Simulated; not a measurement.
Species: the dubnium ion Db+. Configuration: [Rn] 5f14 6d2 7s2 (the NIST ground configuration).

All-electron calculation, scalar-relativistic Kohn-Sham, PBE, spin-unpolarised, spherical densities, finite nucleus; Fermi nuclear charge, rms radius 5.96 fm (estimated from 0.836 A^(1/3) + 0.57 fm). Program: a radial shooting solver on a logarithmic mesh with Libxc functionals.

Energy parts (hartree):
| part | energy |
|---|---|
| total | -39447.9812 |
| kinetic | 49649.9382 |
| electron-nucleus | -102812.3261 |
| Hartree | 14317.4438 |
| exchange-correlation | -603.0372 |

Orbitals (lengths in bohr, moments of r in powers of bohr; <r^-3> diverges for s and p1/2):
orbital  occ.  eigenvalue (hartree)      <r^2>  <r^-3>   <1/r>       <r^4>
1s          2             -5940.068  0.0001756       -   159.7   9.317e-08
2s          2             -1172.597   0.002575       -   37.73  0.00001185
2p          6             -919.1614   0.002515   85360   28.72  0.00001275
3s          2             -308.4452    0.01660       -   13.66   0.0004179
3p          6             -240.0782    0.01901   21840   11.20   0.0005656
3d         10             -192.6505    0.01607    2102   10.19   0.0004478
4s          2             -84.80730    0.07467       -   5.990    0.007942
4p          6             -62.61153    0.09123    6148   5.039     0.01204
4d         10             -44.53411    0.09841   552.6   4.531     0.01469
4f         14             -26.85750    0.09104   128.8   4.187     0.01413
5s          2             -20.56251     0.2971       -   2.803      0.1228
5p          6             -13.33458     0.3899    1656   2.345      0.2152
5d         10              -6.98498     0.5163   127.3   1.982      0.3970
5f         14              -1.18752     0.9619   18.04   1.466       1.777
6s          2              -3.40347      1.374       -   1.208       2.699
6p          6              -1.67572      2.228   267.3  0.9221       7.436
6d          2              -0.39117      6.138   8.740  0.5594       67.81
7s          2              -0.49127      9.451       -  0.4323       133.6

The highest occupied level is 6d at -10.644 eV. For comparison, the ionisation energy in NIST's Atomic Spectra Database is 14 eV (theoretical). In exact Kohn-Sham theory the highest level is minus the ionisation energy, but local and semilocal functionals leave it too shallow, through self-interaction and a potential that decays too fast; potentials with the right tail come closer. Summed over all electrons, <r^2> = 72.14 bohr^2, which gives a Langevin (diamagnetic) susceptibility term of -57.1 x 10^-6 cm^3/mol.

Beside tabulated values, note that spin-unpolarised runs miss the spin-polarisation part of the exchange energy of open shells, and scalar-relativistic runs lack spin-orbit coupling.

Timing: the run behind this took 0.24 s of wall time on one thread (processor not recorded).
